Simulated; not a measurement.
Species: [Rh(H2O)6]3+ (charge 3, multiplicity 1).

Give a relaxed geometry from r2SCAN-D4/def2-SVP.

This is not unique; one that fits is the end point of this relaxation (other conformers can exist).
Z-matrix (Å, degrees):
```
Rh
O 1 2.0461
H 2 0.9806 1 124.45
H 2 0.9817 3 107.95 1 -147.84
O 1 2.0461 4 161.29 2 -180.00
H 5 0.9806 1 124.44 4 -35.46
H 5 0.9817 6 107.95 1 147.86
O 1 2.0461 2 94.76 3 -62.06
H 8 0.9806 1 124.45 2 -23.50
H 8 0.9817 9 107.95 1 147.87
O 1 2.0461 2 85.24 3 -156.45
H 11 0.9806 1 124.45 2 117.87
H 11 0.9817 12 107.95 1 -147.87
O 1 2.0461 2 94.76 3 23.55
H 14 0.9806 1 124.44 2 62.04
H 14 0.9817 15 107.95 1 147.85
O 1 2.0461 2 85.24 3 117.94
H 17 0.9806 1 124.44 2 -156.47
H 17 0.9817 18 107.95 1 -147.85
```
